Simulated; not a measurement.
The numbers below are computed, except where a source is named.
Species: Og. Configuration: [Rn] 5f14 6d9 7s2 7p6 7d1 (a chosen configuration; the ground configuration is not known). Level of theory: Dirac Kohn-Sham, PBE, spin-unpolarised, spherical densities, finite nucleus; open shells fill j = l - 1/2 first; Fermi nuclear charge, rms radius 6.14 fm (estimated from 0.836 A^(1/3) + 0.57 fm) (a radial shooting solver on a logarithmic mesh with Libxc functionals).

Normalised radial functions P(r) = r R(r) (large component), r in bohr:

```
   r/bohr * 6d5/2 (the largest magnitude, 0.953, reaches the edge; | marks zero)
 0.000862                             *
 0.001226                             *
 0.001757                             *
 0.002498                             *
 0.003552                             *
 0.005051                             *
 0.007182                             *
  0.01021                             *
  0.01464                             |*
  0.02081                             | *
  0.02959                             |   *
  0.04208                             |     *
  0.05983                             |       *
  0.08508                             |     *
   0.1219                           * |
   0.1734                   *         |
   0.2465                       *     |
   0.3506                             |         *
   0.4985                             |             *
   0.7088                      *      |
    1.008  *                          |
    1.445   *                         |
    2.054                *            |
    2.921                          *  |
    4.153                             *
    5.905                             *
    8.396                             *
    12.03                             *
    17.11                             *
    24.33                             *
```

6d5/2: eigenvalue -39.505 eV, 3 radial nodes at r = 0.113, 0.284, 0.648 bohr, <r> = 1.32 bohr, 90 % of the charge inside 1.92 bohr.

Run time: the run behind this needed 0.26 s on one thread (processor not recorded).
